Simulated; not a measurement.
Reactions of `C=CBBr`.

Computed with an electronic-structure code on PBE0-D4/def2-TZVP structures; ΔE is electronic, products minus reactants. CCSD(T)/CBS adds triple-zeta CCSD(T) − MP2 to the extrapolated MP2 energy (def2 sets, frozen cores). This one scheme is used for every species. DFT in def2-TZVPP. B3LYP here is the variant with VWN-RPA as its local correlation; programs differ in this. For Br outer-core shells are correlated without core-valence functions, which leaves a few kJ/mol of doubt a bond. Scalar relativity is left out up to krypton. Each species was taken in one conformer, which may not be the lowest.

```json
{"reaction": "`C=CBBr` + `OCCO` → `C=COCCO` + `BBr`", "CCSD(T)/CBS(def2) (kJ/mol)": "75"}
{"reaction": "`C=CBBr` + `C=O` → `O=CBBr` + `C=C`", "CCSD(T)/CBS(def2) (kJ/mol)": "39"}
{"reaction": "`C=CBBr` + `CC(=O)Cl` → `C=CBCl` + `CC(=O)Br`", "CCSD(T)/CBS(def2) (kJ/mol)": "-9"}
{"reaction": "`C=CBBr` + H–F → `FBBr` + `C=C`", "CCSD(T)/CBS(def2) (kJ/mol)": "-105"}
{"reaction": "`C=CBBr` + HCl → `ClBBr` + `C=C`", "CCSD(T)/CBS(def2) (kJ/mol)": "?"}
{"reaction": "`C=CBBr` + `CBF` → `C=CBB(C)F` + HBr", "CCSD(T)/CBS(def2) (kJ/mol)": "123"}
{"reaction": "`C=CBBr` + `CC(F)[SiH2][SiH3]` → `C=CB[SiH2][SiH3]` + `CC(F)Br`", "CCSD(T)/CBS(def2) (kJ/mol)": "?"}
{"reaction": "`C=CBBr` + `BO[SiH2]B` → `BBC=C` + `BO[SiH2]Br`", "CCSD(T)/CBS(def2) (kJ/mol)": "-20"}
```

Q: Fill in the missing values. (Best estimate.)

A: Computed: `C=CBBr` + HCl → `ClBBr` + `C=C`: -55.8 kJ/mol; `C=CBBr` + `CC(F)[SiH2][SiH3]` → `C=CB[SiH2][SiH3]` + `CC(F)Br`: +125.3 kJ/mol.

Largest T1 diagnostic: 0.015, for `C=O`.

Wall-clock times of runs on species here (2 to 14 atoms): PBE0-D4/def2-TZVPP single point (23 runs), 0.15 to 8.5 s each on 2 to 4 threads, plus one NVIDIA H100 GPU for one of the runs; PBE0-D4/def2-TZVP vibrational analysis (18 runs), 1.2 s to 4.5 min each on 2 to 4 threads. They ran on various AMD EPYC, Arm Neoverse and Intel Xeon processors (where recorded). Some hosts and some GPUs were shared, and the program was a development build.
